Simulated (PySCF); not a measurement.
A mixed set of molecules.

All values: PBE0/def2-SVPD (PySCF) at GFN2-xTB geometries, gas phase, one conformer each. Core orbitals are frozen in the response; Δα² is half the sum of the squared differences of the principal polarisabilities.

Question: Rank by dipole moment, highest first.
A. `[CH2:1]=[C:2]1[CH2:3][C@@H:4]1[CH2:5][S:6][SiH3:7]` with C3–C4–C5–S6 -142°, C4–C5–S6–Si7 -63°
B. `[CH3:1][C:2](=[S:3])[C@@H:4]1[CH2:5][CH2:6][SiH2:7]1` with C1–C2–C4–C5 -162°, C2–C4–C5–C6 -126°, C4–C5–C6–Si7 10°, C5–C6–Si7–C4 -8°, C2–C4–Si7–C6 129°
C. `[CH3:1][S:2](=[O:3])(=[O:4])[CH2:5][C@H:6]([F:7])[C:8]#[N:9]` with C1–S2–C5–C6 79°, S2–C5–C6–F7 -74°
D. `C1C[C@@H]2C[C@H]1[SiH2]S2`
E. `[CH2:1]=[CH:2][CH2:3][C@@H:4]1[CH2:5][SiH2:6][S:7]1` with C1–C2–C3–C4 120°, C2–C3–C4–C5 -68°

Answer: B (3.49 D), C (3.20 D), D (2.35 D), E (2.02 D), A (1.75 D).

Question: Rank by polarisability anisotropy Δα, lowest first.
A. `[CH2:1]1[CH2:2][C@@H:3]([SiH:4]2[CH2:5][CH2:6]2)[S:7]1` with C2–C3–Si4–C5 -45°, S7–C1–C2–C3 -18°, C1–C2–C3–Si4 -95°, C3–Si4–C5–C6 106°, C2–C3–S7–C1 -15°
B. `[CH3:1][SiH2:2]/[CH:3]=[CH:4]/[C:5]([CH3:6])=[S:7]` with C1–Si2–C3–C4 -118°, C3–C4–C5–C6 -2°
C. `[CH2:1]=[CH:2][CH2:3][C@@H:4]1[CH2:5][SiH2:6][S:7]1` with C1–C2–C3–C4 120°, C2–C3–C4–C5 -68°
D. `[CH2:1]=[C:2]1[CH2:3][C@@H:4]1[CH2:5][S:6][SiH3:7]` with C3–C4–C5–S6 -142°, C4–C5–S6–Si7 -63°
E. `[CH3:1][CH:2]([CH3:3])[C:4]1=[CH:5][SiH2:6][S:7]1` with C1–C2–C4–C5 7°
F. `C1C[C@@H]2C[C@H]1[SiH2]S2`

Answer: F (2.25 Å³), D (4.08 Å³), A (4.57 Å³), C (5.03 Å³), E (5.71 Å³), B (12.87 Å³).

All values together:

```tsv
SMILES	formula	μ (D)	HOMO (eV)	LUMO (eV)	α (Å³)	Δα (Å³)	electrons	α per electron (Å³)
C=C1C[C@@H]1CS[SiH3]	C5H10SSi	1.75	-6.79	-0.10	15.80	4.08	70	0.226
CS(=O)(=O)C[C@H](F)C#N	C4H6FNO2S	3.20	-9.04	-0.85	11.65	4.58	78	0.149
CC(=S)[C@@H]1CC[SiH2]1	C5H10SSi	3.49	-6.06	-1.66	15.90	4.60	70	0.227
C=CC[C@@H]1C[SiH2]S1	C5H10SSi	2.02	-6.69	-0.34	15.44	5.03	70	0.221
FCC[SiH2][SiH3]	C2H9FSi2	1.87	-8.30	0.02	12.38	2.96	58	0.213
C[SiH2]/C=C/C(C)=S	C5H10SSi	3.54	-6.39	-2.77	17.94	12.87	70	0.256
C1C[C@@H]2C[C@H]1[SiH2]S2	C5H10SSi	2.35	-6.57	0.07	14.37	2.25	70	0.205
C1C[C@@H]([SiH]2CC2)S1	C5H10SSi	1.77	-6.20	-0.29	15.18	4.57	70	0.217
CC(C)C1=C[SiH2]S1	C5H10SSi	1.70	-6.20	-0.47	15.45	5.71	70	0.221
```

Conformers: `[CH2:1]=[C:2]1[CH2:3][C@@H:4]1[CH2:5][S:6][SiH3:7]` with C3–C4–C5–S6 -142°, C4–C5–S6–Si7 -63°; `[CH3:1][S:2](=[O:3])(=[O:4])[CH2:5][C@H:6]([F:7])[C:8]#[N:9]` with C1–S2–C5–C6 79°, S2–C5–C6–F7 -74°; `[CH3:1][C:2](=[S:3])[C@@H:4]1[CH2:5][CH2:6][SiH2:7]1` with C1–C2–C4–C5 -162°, C2–C4–C5–C6 -126°, C4–C5–C6–Si7 10°, C5–C6–Si7–C4 -8°, C2–C4–Si7–C6 129°; `[CH2:1]=[CH:2][CH2:3][C@@H:4]1[CH2:5][SiH2:6][S:7]1` with C1–C2–C3–C4 120°, C2–C3–C4–C5 -68°; `[F:1][CH2:2][CH2:3][SiH2:4][SiH3:5]` with F1–C2–C3–Si4 57°, C2–C3–Si4–Si5 -65°; `[CH3:1][SiH2:2]/[CH:3]=[CH:4]/[C:5]([CH3:6])=[S:7]` with C1–Si2–C3–C4 -118°, C3–C4–C5–C6 -2°; `[CH2:1]1[CH2:2][C@@H:3]([SiH:4]2[CH2:5][CH2:6]2)[S:7]1` with C2–C3–Si4–C5 -45°, S7–C1–C2–C3 -18°, C1–C2–C3–Si4 -95°, C3–Si4–C5–C6 106°, C2–C3–S7–C1 -15°; `[CH3:1][CH:2]([CH3:3])[C:4]1=[CH:5][SiH2:6][S:7]1` with C1–C2–C4–C5 7°.

How closely does the mean polarisability follow the number of electrons in this set?

The correlation coefficient is 0.06; α per electron runs from 0.149 to 0.256 Å³.

Run times: 9 timed runs behind this (TDDFT PBE0/def2-SVPD; inputs of 14 to 17 atoms) needed 24 s to 2.1 min of wall time each (median 84 s), on one thread of Arm Neoverse N1 or Arm Neoverse V1 (where recorded). Some hosts were shared with other jobs, which can slow a run.
